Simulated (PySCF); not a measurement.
Compound: C5H11PSSi.
Numbering: `[CH2:1]=[CH:2][CH2:3][P@@:4]1(=[S:5])[CH2:6][C@@H:7]1[SiH3:8]`

Structure used (GFN2-xTB), in Å, numbered top down from 1:
```
atom  x, y, z in Å
C1    -2.513    0.289    1.213
C2    -2.210   -0.123   -0.006
C3    -1.394   -1.332   -0.287
P4     0.410   -0.965   -0.570
S5     1.544   -2.447   -1.104
C6     0.642    0.755   -1.101
C7     0.929    0.482    0.399
Si8    2.711    0.626    1.016
H9    -3.099    1.175    1.385
H10   -2.195   -0.252    2.090
H11   -2.545    0.433   -0.871
H12   -1.411   -2.042    0.546
H13   -1.728   -1.851   -1.191
H14    1.508    0.948   -1.722
H15   -0.201    1.392   -1.335
H16    0.166    0.880    1.062
H17    3.007    2.060    1.066
H18    2.758    0.027    2.348
H19    3.612   -0.045    0.086
```

NICS = −σ at a ghost point: NICS(0) at the centroid of the ring atoms, NICS(1) 1 Å to either side along the normal of their mean plane, zz for the tensor component along that normal. Level: GIAO PBE0/pcSseg-1 (PySCF, non-relativistic, gas phase) on the GFN2-xTB geometry, one conformer.

Ring bond lengths (Å), with Mayer bond orders in brackets: P4–C6 1.815 (0.88), C6–C7 1.551 (0.87), C7–P4 1.818 (0.86).

Task: Give the NICS values of each ring in ppm.

Result: 
```json
{"ring": "P4–C6–C7", "type": "3-membered ring with P; formal bonds all single", "NICS(0)": "-30.2", "NICS(1), two faces": "-9.6 / -6.7", "NICS(1)zz, two faces": "-19.5 / -13.5", "rms pucker (Å)": "0.00", "centre to ring atoms, mean (Å)": "1.00"}
```

Task: What do they say, and how far can they be read as aromaticity?

Result: 
- P4–C6–C7: mean NICS(1)zz -16.5 ppm, shielded. P4, C6, C7 have four or more neighbours, and the NICS criterion for π rings isn't applied. The two faces differ by 6.0 ppm, so no symmetry operation interchanges them. NICS(0) lies 22 ppm below the mean NICS(1).

Task: At the second NICS(1) probe listed for ring P4–C6–C7, 1 Å off the ring, what do the in-plane components average?

Result: The isotropic value is a third of the trace: (3 × -6.7 − (-13.5))/2 = -3.3 ppm.

Task: What are the shieldings of the ring atoms and their hydrogens in the same run (means over atoms taken as equivalent)?

Result: 
```
atoms                     environment  σ isotropic (ppm)
   P4  phosphorus bonded to 3 C and S              405.5
   C6  sp3 carbon bound to phosphorus              170.6
   C7     sp3 carbon bound to silicon              184.1
  H14              methylene hydrogen              30.88
  H15              methylene hydrogen              30.37
  H16                methine hydrogen              30.63
```

The PBE0/pcSseg-1 NMR shielding run behind this (19 atoms in its input) took 43 s (wall time) on one thread (processor not recorded).
